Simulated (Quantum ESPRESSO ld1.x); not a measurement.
Question: The aim is neutral radon in [Rn]. What will ld1.x (Quantum ESPRESSO 7.5) do with this input?

```
 &input
    zed=86.0,
    iswitch=1,
    rel=1,
    dft='SLA-VWN',
    config='[Rn]',
    verbosity='high',
    relpert=.true.,
    prefix='ld1',
    max_out_wfc=37,
    file_charge='ld1.rho',
 /
```

Answer: Refused. The program stops in ld1_readin with "perturbative SO-splitting for AE calculations with rel=0 only": the perturbative correction needs rel = 0.

Output (excerpt):

```
     Program LD1 v.7.5 starts

 %%%%%%%%%%%%%%%%%%%%%%%%%%%%%%%%%%%%%%%%%%%%%%%%%%%%%%%%%%%%%%%%%%%%%%%%%%%%%%
     Error in routine ld1_readin (1):
     perturbative SO-splitting for AE calculations with rel=0 only
 %%%%%%%%%%%%%%%%%%%%%%%%%%%%%%%%%%%%%%%%%%%%%%%%%%%%%%%%%%%%%%%%%%%%%%%%%%%%%%

     stopping ...
```

Run on one thread of a shared host, so times are rough (Intel(R) Xeon(R) Processor @ 2.60GHz): 0.49 s of CPU time, 0.52 s wall.
